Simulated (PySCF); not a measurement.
Method: PBE0-D4/def2-TZVP (PySCF). All species are isolated molecules in the gas phase. One relaxed conformer stands for a flexible species; it need not be the lowest. Excitations are Tamm–Dancoff values on a coarser integration grid. The basis has no diffuse functions, so Rydberg states are missing or too high.

Reference species (SMILES): `N/C=[SiH]\N` (neutral, multiplicity 1).

```
Quantity               Result
-------------------  --------
HOMO–LUMO gap         3.98 eV
T1 excitation (TDA)   1.45 eV
HOMO                 -4.94 eV
```

Changed species: `[SiH2]1NCN1`.

**Question.** What does the change do to the HOMO–LUMO gap, T1 excitation (TDA) and HOMO?

**Answer.** the HOMO–LUMO gap goes up by 2.53 eV, to 6.51 eV; the T1 excitation (TDA) goes up by 3.38 eV, to 4.83 eV; the HOMO drops by 1.55 eV, to -6.49 eV.
